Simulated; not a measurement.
A set of 12 reactions (substitution), with CCSD(T)/CBS values in kJ/mol:

```
                                                                                               reaction     ΔE
                                            `CC(F)[SiH2]N` + `N[SiH](O)F` → `CO[SiH](N)F` + `N[SiH2]CF`   71.3
                                                            `CC(F)[SiH2]N` + H₂S → `CC(F)S` + `N[SiH3]`   22.3
                                         `[CH3][Ga]([Cl])[Cl]` + `C[Si]O` → `CO[Si]C` + `[Cl][GaH][Cl]`  104.4
                                       `C#[C][SnH2][Cl]` + `[OH][SbH2]` → `C#C[O][SbH2]` + `[Cl][SnH3]`   97.4
`CC(C)[O][Ge][O]C(C)C` + `[OH][Ga]([Br])[O][SiH3]` → `CC(C)[O][Ga]([Br])[O][SiH3]` + `CC(C)[O][Ge][OH]`    6.5
                                                          `BN(B)CC` + `CO[Si]O` → `CO[Si]OC` + `BN(B)C`   79.8
                                           `CCCC` + `[OH][Ga]([OH])[Br]` → `C[O][Ga]([OH])[Br]` + `CCC`   61.0
                                                             `SC1O[SiH2]1` + HBr → `BrC1O[SiH2]1` + H₂S   11.4
                                                `C#C[SiH2]C#N` + `CC(N)=O` → `C#CNC(C)=O` + `N#C[SiH3]`  103.0
                                                  `CC(F)[SiH3]` + `O[SiH3]` → `FC([SiH3])O[SiH3]` + CH₄   22.2
                                     `C[NH][Al]([CH3])[Cl]` + `O/C=C\F` → `CO/C=C/F` + `C[NH][AlH][Cl]`  101.5
                                            `CCBCN` + `O[SiH2]N[SiH2]Cl` → `CO[SiH2]N[SiH2]Cl` + `CBCN`   45.9
```

Gas-phase electronic energies from the program, PBE0-D4/def2-TZVP geometries. CCSD(T)/CBS adds triple-zeta CCSD(T) − MP2 to the extrapolated MP2 energy (def2 sets, frozen cores). This one scheme is used for every species. Double bonds are as drawn, so ΔE can hold a change between cis and trans. DFT in def2-TZVPP. B3LYP here is the variant with VWN-RPA as its local correlation; programs differ in this. Elements past krypton have def2 core potentials. For Br, Ga, Ge, Sb, Sn outer-core shells are correlated without core-valence functions, which leaves a few kJ/mol of doubt a bond. Scalar relativity is left out up to krypton. One conformer a species, not always the lowest.

**Question.** Give the mean, mean absolute and largest difference (level minus CCSD(T)/CBS, kJ/mol) for: PBE-D4, PBE0-D4, B3LYP-D4, ωB97X-V, ωB97M-V, B2PLYP, r2SCAN, PBE0, MP2/def2-TZVPP, HF/def2-QZVPP, MP2/def2-QZVPP, SCS-MP2/def2-QZVPP, MP2/CBS(def2), CCSD/CBS(def2). (An estimate is asked.)

**Answer.** The calculation gave: 
```
             level  mean  mean absolute  largest
            PBE-D4  -8.2            8.2    -34.1
           PBE0-D4  -5.9            6.0    -29.3
          B3LYP-D4  -9.5            9.6    -28.7
           ωB97X-V  -7.0            7.2    -21.6
           ωB97M-V  -4.3            4.4    -18.3
            B2PLYP  -5.4            5.7    -15.7
            r2SCAN  -5.8            5.8    -25.7
              PBE0  -5.7            5.7    -28.8
    MP2/def2-TZVPP   1.3            1.9      4.3
     HF/def2-QZVPP  -9.3            9.8    -19.9
    MP2/def2-QZVPP   2.7            3.1      5.8
SCS-MP2/def2-QZVPP  -0.7            1.7     -3.2
     MP2/CBS(def2)   3.7            4.1      8.1
    CCSD/CBS(def2)  -0.1            0.6     -1.5
```

The largest T1 diagnostic in the set is 0.015, for `C#C[O][SbH2]` (customary mark 0.02).

CCSD(T)/CBS is a level of theory with its own doubt, and the functionals carry their triple-zeta basis error, so these figures describe this set and don't rank the functionals.

Wall-clock times of runs on species here (2 to 23 atoms): PBE-D4/def2-TZVPP single point (46 runs), 0.2 to 13 s each on 2 to 4 threads, plus one NVIDIA H100 GPU for 4 of the runs; B3LYP-D4/def2-TZVPP single point (46 runs), 0.25 to 17 s each on 2 to 4 threads, plus one NVIDIA H100 GPU for 4 of the runs; B97M-V/def2-TZVPP single point (38 runs), 0.55 to 22 s each on 2 to 4 threads, plus one NVIDIA H100 GPU for 2 of the runs; CCSD(T)/def2-QZVPP single point (9 runs), 4.2 to 58 s each on 2 to 4 threads, plus one NVIDIA H100 GPU for 4 of the runs; PBE0-D4/def2-TZVP relaxation (46 runs), 0.6 s to 2 min each on 2 to 4 threads, plus one NVIDIA H100 GPU for 6 of the runs; PBE0-D4/def2-TZVP vibrational analysis (35 runs), 1.7 s to 9.2 min each on 2 to 4 threads, plus one NVIDIA H100 GPU for 2 of the runs. They ran on various AMD EPYC, Arm Neoverse and Intel Xeon processors (where recorded). Some hosts and some GPUs were shared, so the times are rough. The program was a development build.
